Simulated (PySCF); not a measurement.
Structure problem from calculated spectra and properties.

Formula: C4H14BN.

* NMR, other nuclei: isotropic shieldings of nuclei other than C and H, by class: 110 (1 B), 189 (1 N) ppm [GIAO KT2/pcSseg-1]
* XPS: B1s 193.7, C1s 288.9 (×3), C1s 292.4, N1s 407.2 eV [ΔSCF SCAN, pcX-2 on the ionised atom, pcseg-1 elsewhere, spin-free X2C]
* Couplings: largest of the computed one-bond spin–spin couplings (means over like bonds): 13C–1H +144.9 (×3), 13C–1H +119.7 (×9), 15N–1H -70.8 (×2), 13C–11B +50.9 (×3), 15N–13C -6.6, 15N–11B -1.6 Hz [B3LYP/pcJ-1, spin–dipole term left out for some pairs]
* Polarisability: 77.8 au [wB97X-D/def2-SVPD]
* 13C NMR: chemical shifts (computed TMS as zero) by class: 27.8 (1 C), 8.4 (3 C) ppm [GIAO KT2/pcSseg-1]
* Dipole: 4.70 D [wB97X-D/def2-SVPD]
* Rotational structure: rotational constants A, B, C: 3.732, 2.341, 2.339 GHz [PBE0-D3(BJ)/def2-SVP]
* UV, strongest line: among the 10 lowest singlet transitions: S8 at 8.42 eV (147 nm, f = 0.071) [TDDFT wB97X-D/def2-SVPD]

Gas-phase values; electronic properties from PySCF, density fitting. Levels stand in brackets. Isolated species at its PBE0-D3(BJ)/def2-SVP geometry, gas phase. NMR values are class means; diastereotopic atoms form classes of their own.

Problem. What is the compound? Reason from the data.

Solution. 4 carbons fall into 2 classes; from least to most shielded: carbon bonded to N and 3 H (27.8 ppm), carbon bonded to B and 3 H (8.4 ppm, 3 C, up to 7.0 ppm apart in this geometry). The other shieldings belong to: 110 ppm, boron bonded to 3 C and N; 189 ppm, nitrogen bonded to B, C and 2 H. The couplings run between: +144.9 Hz, carbon bonded to N and 3 H and its hydrogen (with 2 like pairs); +119.7 Hz, carbon bonded to B and 3 H and its hydrogen (with 8 like pairs); -70.8 Hz, nitrogen bonded to B, C and 2 H and its hydrogen (with 1 like pair); +50.9 Hz, carbon bonded to B and 3 H and boron bonded to 3 C and N (with 2 like pairs); -6.6 Hz, nitrogen bonded to B, C and 2 H and carbon bonded to N and 3 H; -1.6 Hz, nitrogen bonded to B, C and 2 H and boron bonded to 3 C and N. The core levels belong to: B1s 193.7 eV, boron bonded to 3 C and N; C1s 288.9 eV, carbon bonded to B and 3 H; C1s 292.4 eV, carbon bonded to N and 3 H; N1s 407.2 eV, nitrogen bonded to B, C and 2 H. One atom of each topological class was ionised and stands for its class. The optimised geometry has point group Cs and is an asymmetric top. Structure: `CN->B(C)(C)C` (B(NH2Me)Me3). Computed isomers that give other values at the same levels: `CC[B@@H-](C)[NH2+]C` (rotational constant A: 4.165 GHz; this holds for the one conformer computed); `[H]B([H])([H])<-N(C)(C)CC` (13C chemical shifts (computed TMS as zero) by class: 63.1 (1 C), 53.4 (2 C), 12.8 (1 C) ppm); `[H]B([H])([H])<-NC(C)(C)C` (13C chemical shifts (computed TMS as zero) by class: 53.9 (1 C), 29.5 (3 C) ppm). The assignments are read from this structure; whether some other isomer fits the data as well wasn't checked.

Run times: 8 timed runs behind this (inputs of 20 atoms) took 45 s to 1.7 min of wall time each (median 85 s), on one thread of various AMD EPYC, Arm Neoverse and Intel Xeon processors. Among them: TDDFT wB97X-D/def2-SVPD, 64 s; KT2/pcSseg-1 NMR shielding (3 runs), 45 to 89 s each; B3LYP/pcJ-1 indirect spin-spin coupling, 95 s; PBE0-D3(BJ)/def2-SVP geometry optimisation (2 runs), 88 s to 1.7 min each. Each time covers all that its run computed. The hosts were shared with other jobs, which can slow a run.
